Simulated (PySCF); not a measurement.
The aim was a calculation of CH$_{3}$Si, charge +1, singlet, geometry from GFN2-xTB (a state made from the parent by changing its charge) with DF-MP2/cc-pVDZ in PySCF.

PySCF was given this input:
```python
from pyscf import gto, scf, mp

mol = gto.M(
    atom='''
C    -1.13793229    0.13191683    0.00671809
Si    0.58655276   -0.06799717   -0.00346287
H    -1.80853510   -0.70220296    0.19841082
H    -1.60211491    1.09758865   -0.17827513
H     2.02650507   -0.23492621   -0.01196402
''',
    basis='cc-pvdz',
    charge=1,
    verbose=3,
)

mf = scf.RHF(mol)
mf = mf.density_fit(auxbasis='def2-universal-jkfit')
mf.kernel()

pt = mp.MP2(mf, frozen=6)
pt.kernel()
print('E(MP2) = %.10f' % pt.e_corr)
```

It wrote (shortened):

```
converged SCF energy = -328.143377275056
E(DFRMP2) = -328.360859924663  E_corr = -0.217482649606624
E(SCS-DFRMP2) = -328.365669325706  E_corr = -0.222292050649923
E(MP2) = -0.2174826496
```

Question: Why isn't this the intended calculation, and what should change?

Answer: pt.e_corr was printed as the total energy. The run ends without an error and prints the correlation energy, -0.21748 Eh, under the name of the total, which is -328.36086 Eh. Mend: pt.e_tot.
```diff
 pt.kernel()
-print('E(MP2) = %.10f' % pt.e_corr)
+print('E(MP2) = %.10f' % pt.e_tot)
```
